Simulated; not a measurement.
Species: Sg I. Configuration: [Hg] 5f14 6p5 6d5 7s2 (not the ground configuration). Calculated with a radial shooting solver on a logarithmic mesh with Libxc functionals: scalar-relativistic Kohn-Sham, PBEsol, spin-polarised, spherical densities, finite nucleus; open shells are filled with parallel spins first (spin-orbit coupling, left out, can overturn this in heavy ions); Fermi nuclear charge, rms radius 5.97 fm (estimated from 0.836 A^(1/3) + 0.57 fm).

Local quantities along the radius. ELF = 1/(1 + alpha^2) is the electron localisation function; alpha = (tau - tau_W)/tau_unif compares the Pauli kinetic energy density with that of the uniform gas (summed over spins); 4 pi r^2 rho is in e/bohr. tau is taken from the large components.

r (bohr)     ELF    alpha  4 pi r^2 rho
0.0007585  1.000  0.01560         35.83
0.001045   1.000  0.01937         50.90
0.001438   0.999  0.02516         70.43
0.001965   0.999  0.03435         93.51
0.002706   0.997  0.05098         119.5
0.003697   0.993  0.08232         143.2
0.005091   0.978   0.1517         159.3
0.006956   0.911   0.3121         161.1
0.009579   0.670   0.7021         149.4
0.01319    0.372    1.299         138.3
0.01802    0.382    1.271         151.1
0.02482    0.643   0.7454         192.0
0.0339     0.750   0.5774         218.0
0.04669    0.540   0.9235         192.8
0.0643     0.357    1.342         174.0
0.08784    0.632   0.7626         209.6
0.121      0.618   0.7856         192.0
0.1653     0.331    1.421         143.0
0.2276     0.659   0.7194         164.4
0.3134     0.579   0.8523         115.0
0.4282     0.310    1.492         63.23
0.5897     0.645   0.7424         62.43
0.8056     0.518   0.9640         40.61
1.109      0.457    1.089         20.87
1.516      0.472    1.058         10.17
2.087      0.425    1.164         4.604
2.874      0.479    1.042         2.113
3.927      0.380    1.278        0.7127
5.407      0.107    2.891        0.1232
7.387      0.007    11.55       0.01028
10.17      0.000    98.54     0.0002785

On this mesh the ELF has minima near r = 0.015, 0.064, 0.17, 0.43, 2.1 bohr, which separate the shells, and maxima near 0.034 (0.75), 0.10 (0.70), 0.27 (0.70), 0.59 (0.64), 1.3 (0.48), 2.9 (0.48).

The calculation behind this took 0.34 s of wall time on one thread (processor not recorded).
